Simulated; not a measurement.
Reactions of H₅O₃ScSi (`[OH][Sc]([OH])[O][SiH3]`).

Program: an electronic-structure code. Geometries: PBE0-D4/def2-TZVP. ΔE: electronic, gas phase. CBS: MP2 limit from def2 TZ/QZ plus the TZ coupled-cluster correction, frozen cores. This one scheme is used for every species. def2 core potentials past Kr. For Sc, Se, Sn outer-core shells are correlated without core-valence functions, which leaves a few kJ/mol of doubt a bond. Scalar relativity is left out up to krypton. One conformer a species, not always the lowest.

```json
{"reaction": "`[OH][Sc]([OH])[O][SiH3]` + `[OH][Sn][O][SiH3]` → `[SiH3][O][Sn][O][SiH3]` + `[OH][Sc]([OH])[OH]`", "CCSD(T)/CBS(def2) (kJ/mol)": "?"}
{"reaction": "`[OH][Sc]([OH])[O][SiH3]` + `O=C(O)[SeH]` → `O=C([SeH])O[SiH3]` + `[OH][Sc]([OH])[OH]`", "CCSD(T)/CBS(def2) (kJ/mol)": "35"}
{"reaction": "`[OH][Sc]([OH])[O][SiH3]` + `[OH][Al]([OH])[O][SiH3]` → `[OH][Al]([O][SiH3])[O][SiH3]` + `[OH][Sc]([OH])[OH]`", "CCSD(T)/CBS(def2) (kJ/mol)": "9"}
{"reaction": "`[OH][Sc]([OH])[O][SiH3]` + `CN[SiH3]` → `CN([SiH3])[SiH3]` + `[OH][Sc]([OH])[OH]`", "CCSD(T)/CBS(def2) (kJ/mol)": "61"}
{"reaction": "`[OH][Sc]([OH])[O][SiH3]` → `[OH][Sc]([OH])[OH]` + `[SiH2]`", "CCSD(T)/CBS(def2) (kJ/mol)": "352"}
{"reaction": "`[OH][Sc]([OH])[O][SiH3]` + H–F → `[OH][Sc]([OH])[F]` + `O[SiH3]`", "CCSD(T)/CBS(def2) (kJ/mol)": "-18"}
{"reaction": "`[OH][Sc]([OH])[O][SiH3]` + `OC1=CS1` → `[SiH3]OC1=CS1` + `[OH][Sc]([OH])[OH]`", "CCSD(T)/CBS(def2) (kJ/mol)": "?"}
{"reaction": "`[OH][Sc]([OH])[O][SiH3]` + NH₃ → `[NH2][Sc]([OH])[O][SiH3]` + H₂O", "CCSD(T)/CBS(def2) (kJ/mol)": "68"}
{"reaction": "`[OH][Sc]([OH])[O][SiH3]` + NH₃ → `[NH2][Sc]([OH])[OH]` + `O[SiH3]`", "CCSD(T)/CBS(def2) (kJ/mol)": "100"}
{"reaction": "`[OH][Sc]([OH])[O][SiH3]` + HCl → `[OH][Sc]([OH])[Cl]` + `O[SiH3]`", "CCSD(T)/CBS(def2) (kJ/mol)": "?"}
```

Question: Fill in the missing values. (An estimate is asked.)

Answer: The calculation gave: `[OH][Sc]([OH])[O][SiH3]` + `[OH][Sn][O][SiH3]` → `[SiH3][O][Sn][O][SiH3]` + `[OH][Sc]([OH])[OH]`: +11.3 kJ/mol; `[OH][Sc]([OH])[O][SiH3]` + `OC1=CS1` → `[SiH3]OC1=CS1` + `[OH][Sc]([OH])[OH]`: +23.0 kJ/mol; `[OH][Sc]([OH])[O][SiH3]` + HCl → `[OH][Sc]([OH])[Cl]` + `O[SiH3]`: -21.3 kJ/mol.

Largest T1 diagnostic: 0.016, for `[OH][Sn][O][SiH3]`.

Wall times of runs on species here (2 to 13 atoms): PBE0-D4/def2-TZVP relaxation (22 runs), 0.65 s to 2 min each on 2 to 8 threads, plus one NVIDIA H100 GPU for 3 of the runs; PBE0-D4/def2-TZVP vibrational analysis (19 runs), 0.8 s to 2.8 min each on 2 to 8 threads, plus one NVIDIA H100 GPU for 2 of the runs. They ran on various AMD EPYC, Arm Neoverse and Intel Xeon processors (where recorded). Some hosts and some GPUs were shared, and the program was a development build.
